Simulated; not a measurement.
Neutral uranium, configuration [Rn] 5f3 6d1 7s1 7p1 (not the ground configuration). All-electron calculation, Dirac Kohn-Sham, LDA (Slater exchange, Perdew-Wang correlation), spin-unpolarised, spherical densities, point nucleus; open shells fill j = l - 1/2 first. Program: a radial shooting solver on a logarithmic mesh with Libxc functionals.

Spin-orbit splittings of the eigenvalues, e(l+1/2) - e(l-1/2), with zeta = 2 splitting/(2l+1) and mean radii in bohr:

shell,occ.,splitting (eV),zeta (eV),<r> j=l-1/2,<r> j=l+1/2
2p,6,3826,2551,0.04577,0.05601
3p,6,881.4,587.6,0.1383,0.1567
3d,10,178.9,71.54,0.1351,0.1405
4p,6,230.1,153.4,0.3184,0.3552
4d,10,42.29,16.92,0.3518,0.3628
4f,14,11.02,3.148,0.3521,0.3576
5p,6,54.73,36.49,0.6944,0.7743
5d,10,8.093,3.237,0.8686,0.8970
5f,3,0.8265,0.2361,1.480,1.535
6p,6,8.936,5.957,1.651,1.894
6d,1,0.5186,0.2075,3.079,3.281
7p,1,0.6467,0.4311,5.211,6.072

Run time: the calculation behind this needed 0.32 s on one thread (processor not recorded).
